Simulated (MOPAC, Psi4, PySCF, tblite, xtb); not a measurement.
Dimer CHF3 ··· BF3 (SMILES FC(F)F and FB(F)F) at R = 3.24 Å between the centres of mass, closest contact 2.71 Å (a higher rigid-body minimum at GFN2-xTB). Geometry in Å and degrees:

```
F
C 1 1.3403
F 2 1.3402 1 108.50
F 2 1.3403 3 108.51 1 -117.69
H 2 1.0902 3 110.41 1 121.16
B 1 2.7083 2 118.43 5 -158.99
F 6 1.3154 1 88.43 2 88.70
F 6 1.3157 7 119.95 1 86.40
F 6 1.3158 7 120.03 8 -179.87
```

- GFN2-xTB (tblite)
- SAPT0/jun-cc-pVDZ, frozen core (Psi4)
- BLYP/def2-TZVP, counterpoise-corrected (Psi4)
- BLYP-D3(BJ)/def2-TZVP, counterpoise-corrected (Psi4)
- PBE/def2-TZVP, counterpoise-corrected (Psi4)
- PBE-D3(BJ)/def2-TZVP, counterpoise-corrected (Psi4)
- HF/aug-cc-pVDZ, counterpoise-corrected (Psi4)
- MP2/aug-cc-pVDZ = Psi4 1.11 with DF-MP2/aug-cc-pVDZ, frozen core, counterpoise-corrected
- SCS-MP2/aug-cc-pVDZ = DF-SCS-MP2/aug-cc-pVDZ, frozen core, counterpoise-corrected in Psi4
- PM6, restricted, heats of formation (MOPAC)
- AM1, restricted, heats of formation (MOPAC)
- GFN1-xTB (xtb)
- RKS-B3LYP/6-31G* = restricted B3LYP/6-31G*, spherical d, no counterpoise correction (PySCF)

What interaction energy does each level give?


```csv
method,E_int / kJ/mol
RKS-B3LYP/6-31G*,-14.84
GFN2-xTB,-7.15
PBE-D3(BJ)/def2-TZVP,-5.28
SAPT0/jun-cc-pVDZ,-5.17
MP2/aug-cc-pVDZ,-4.48
GFN1-xTB,-4.14
BLYP-D3(BJ)/def2-TZVP,-3.82
SCS-MP2/aug-cc-pVDZ,-2.91
PBE/def2-TZVP,-1.32
HF/aug-cc-pVDZ,0.07
BLYP/def2-TZVP,3.74
PM6,5.32
AM1,9.84
```
